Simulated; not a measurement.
Reactions of `CC(F)=C(C)F`.

Calculated with an electronic-structure code (gas phase, PBE0-D4/def2-TZVP geometries, no zero-point term in ΔE). CBS: MP2 limit from def2 TZ/QZ plus the TZ coupled-cluster correction, frozen cores. This one scheme is used for every species. Double bonds are as drawn, so ΔE can hold a change between cis and trans. Functionals use def2-TZVPP. For Ge outer-core shells are correlated without core-valence functions, which leaves a few kJ/mol of doubt a bond. Scalar relativity is left out up to krypton. Each species was taken in one conformer, which may not be the lowest.

| reaction | PBE0-D4 (eV) | B2PLYP (eV) | B97M-V (eV) | CCSD(T)/CBS(def2) (eV) |
| --- | --- | --- | --- | --- |
| `C/C(F)=C(/C)F` + `[NH2][GeH2][F]` → `[CH3][GeH]([NH2])[F]` + `C/C(F)=C\F` | -0.15 | -0.18 | -0.10 | -0.20 |
| `C/C(F)=C(/C)F` + `O[Si](F)(F)F` → `CO[Si](F)(F)F` + `C/C(F)=C\F` | 0.84 | 0.80 | 0.86 | 0.85 |
| `C/C(F)=C(/C)F` + `C1=CCCC1` → `CC1CC=CC1` + `C/C(F)=C\F` | 0.23 | 0.23 | 0.25 | 0.20 |
| `C/C(F)=C(/C)F` + `FBF` → `CB(F)F` + `C/C(F)=C\F` | -0.32 | -0.31 | -0.36 | -0.29 |

Largest T1 diagnostic: 0.013, for `FBF`.

Wall-clock times of runs on species here: PBE0-D4/def2-TZVP vibrational analysis (10 runs), 14 s to 3.1 min each. They ran on 2 to 4 threads of various AMD EPYC, Arm Neoverse and Intel Xeon processors (where recorded), plus one NVIDIA H100 GPU for one of the runs. Some shared hosts and GPUs; development build.
